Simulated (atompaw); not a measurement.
## Pseudopotential generation for As: PAW (atompaw), LDA (PW92), scalar-relativistic.

As, PAW, made with atompaw 4.2.0.5 (LDA (PW92), scalar-relativistic). Core [Ne] 3s2, reference 3p6 3d10 4s2 4p3. Waves: 4s (bound): rc 1.80 bohr; 4s channel at 0.65 Ry: rc 1.80 bohr; 3p (bound): rc 0.90 bohr; 4p (bound): rc 1.80 bohr; 3d (bound): rc 1.30 bohr; 3d channel at -2.3 Ry: rc 1.30 bohr. Local part: ultrasoft scheme with l = 3 at 1 Ry, radius 1.55 bohr. Core correction: smooth core density matched at 1.65 bohr. Augmentation charge: sinc compensation charge, radius 1.60 bohr; PAW radius 1.80 bohr; waves and projectors: custom rrkj gramschmidtortho.

All-electron outer shells of the reference configuration (LDA (PW92), scalar-relativistic, ld1.x):

```csv
shell,level (eV),outermost node (bohr),outermost maximum (bohr)
2p,-1302.97,–,0.14
3s,-189.50,0.25,0.52
3p,-133.42,0.22,0.52
3d,-40.90,–,0.47
4s,-14.70,0.73,1.61
4p,-5.34,0.78,1.97
```

Results:

| Property | Result |
| --- | --- |
| Cutoffs needed | 140 Ry and 230 Ry (the cutoffs (Ry, on a coarse ladder) from which the occupation-weighted sum of valence levels, in a spherical-Bessel basis at the reference potential, stays within 10 and 1 mRy of its value at 400 Ry) |
| Ghost test | no extra level below or beside the all-electron valence levels (s, p, d, f tested) (spherical-Bessel basis up to 400 Ry, 20 bohr box) |
| Lowest eigenvalue of the overlap operator | 0.36 (s channel) |
| Overlap eigenvalues printed by atompaw (projector basis) | 0.0983, 0.617, 1.05, 3.44, 20, 33.7 |
| Share of each valence orbital outside the PAW sphere | 4s 51 %, 3p 0 %, 4p 74 %, 3d 1 % |

Generation and tests took about 8.7 s on one core of a shared server CPU.
